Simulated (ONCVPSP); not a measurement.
PBE ONCV dataset for samarium, scalar-relativistic all-electron reference.

Input for ONCVPSP 4.0.1:

```
# ATOM AND REFERENCE CONFIGURATION
# atsym  z   nc   nv     iexc    psfile
  Sm 62.00    9    5        4      upf
#
#   n    l    f
    1    0    2.00
    2    0    2.00
    2    1    6.00
    3    0    2.00
    3    1    6.00
    3    2   10.00
    4    0    2.00
    4    1    6.00
    4    2   10.00
    4    3    5.50
    5    0    2.00
    5    1    6.00
    5    2    0.50
    6    0    2.00
#
# PSEUDOPOTENTIAL AND OPTIMIZATION
# lmax
    3
#
#   l,   rc,      ep,       ncon, nbas, qcut
    0    2.05    0.00    4    7    7.80
    1    1.85    0.00    3    6    4.80
    2    3.85    0.00    4    9    3.40
    3    0.80    0.00    5   10   12.70
#
# LOCAL POTENTIAL
# lloc, lpopt,  rc(5),   dvloc0
    4    3    0.65    3.00
#
# VANDERBILT-KLEINMAN-BYLANDER PROJECTORs
# l, nproj, debl
    0    2    3.60
    1    2    0.70
    2    2    0.50
    3    2    3.60
#
# MODEL CORE CHARGE
# icmod, fcfact, rcfact
    4    0.35    0.00
#
# LOG DERIVATIVE ANALYSIS
# epsh1, epsh2, depsh
   -3.00    5.00    0.02
#
# OUTPUT GRID
# rlmax, drl
    6.00    0.01
#
# TEST CONFIGURATIONS
# ncnf
    4
# nvcnf
#   n    l    f
    5
    4    3    6.00
    5    0    2.00
    5    1    6.00
    5    2    0.00
    6    0    2.00
#
    5
    4    3    6.00
    5    0    2.00
    5    1    6.00
    5    2    0.00
    6    0    1.00
#
    5
    4    3    6.00
    5    0    2.00
    5    1    6.00
    5    2    0.00
    6    0    0.00
#
    5
    4    3    6.00
    5    0    2.00
    5    1    6.00
    5    2    1.00
    6    0    1.00
#
```

Command:

```bash
oncvpsp.x < Sm.dat > Sm.out
```

Output (shortened: citation, most of the input echo, consistency checks and plot data are left out):

```
ONCVPSP  (Optimized Norm-Conservinng Vanderbilt PSeudopotential)
scalar-relativistic version 4.0.1

#   n    l    f        energy (Ha)
    1    0    2.00    -1.7155747E+03
    2    0    2.00    -2.8043850E+02
    2    1    6.00    -2.5015645E+02
    3    0    2.00    -6.1547793E+01
    3    1    6.00    -5.2083088E+01
    3    2   10.00    -3.9275544E+01
    4    0    2.00    -1.2327669E+01
    4    1    6.00    -9.2154905E+00
    4    2   10.00    -4.8498381E+00
    4    3    5.50    -1.8678337E-01
    5    0    2.00    -1.6531074E+00
    5    1    6.00    -9.0473142E-01
    5    2    0.50    -8.1405976E-02
    6    0    2.00    -1.4010970E-01

Reference configufation results
  iterations    39
  all-electron total energy (Ha)   -1.04271787D+04

Begin loop to  construct optimized pseudo wave functions
and semi-local pseudopoentials for all angular momenta

Calculating optimized projector #   1

 for l=   0

    Fraction of norm inside rc  0.911023
    Optimizing pswf for qcut=   7.80 a_B^-1,  ecut=  30.45 Ha
    Residual kinetic energy error=  4.76D-08 Ha
 ERROR pspot:  first pseudo wave function has node,          program will stop
 ERROR pspot: try changing psp parameters for this l
```

The run stopped because the optimised pseudo-wave of the first projector has a node, so the radial equation cannot be inverted for a potential.

The run took about 0.28 s on one core of a shared server CPU.
